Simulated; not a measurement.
Results of a calculation; reference values are marked as such.
Ac21+, 68 electrons, occupied as [Xe] 4f14 (the NIST ground configuration).

Level of theory: scalar-relativistic Kohn-Sham, PBEsol, spin-polarised, spherical densities, finite nucleus; Fermi nuclear charge, rms radius 5.6697 fm (a radial shooting solver on a logarithmic mesh with Libxc functionals).

Energy parts (eV):
part                       energy
total                  -694625.51
kinetic                 806047.52
electron-nucleus      -1716779.02
Hartree                 227541.80
exchange-correlation    -11435.80

Orbitals (lengths in bohr, moments of r in powers of bohr; <r^-3> diverges for s and p1/2; r(max) is where P^2 peaks; r(90%) holds 90 % of the orbital's charge):
orbital  occ.  eigenvalue (eV)  r(90%)  <r^-3>      <r^2>    r(max)
1s          2        -107435.2  0.0265       -  0.0002874  0.008621
2s          2        -20226.61  0.0939       -   0.004312   0.05081
2p          6        -17075.50  0.0909   41300   0.003790   0.04303
3s          2        -5393.404   0.228       -    0.02759    0.1435
3p          6        -4510.098   0.237    9902    0.02922    0.1454
3d         10        -3703.035   0.223    1134    0.02426    0.1186
4s          2        -1681.060   0.481       -     0.1278    0.3198
4p          6        -1390.601   0.521    2581     0.1476    0.3400
4d         10        -1084.655   0.553   268.8     0.1607    0.3431
4f         14        -755.7254   0.574   59.71     0.1606    0.2992
5s          2        -688.8529   0.949       -     0.5125    0.6572
5p          6        -591.4740    1.04   704.7     0.6133    0.7180

The highest occupied level is 5p at -591.47 eV. The density falls to 0.001 e/bohr^3 at r = 1.67 bohr.

The run behind this took 0.22 s of wall time on one thread (processor not recorded).
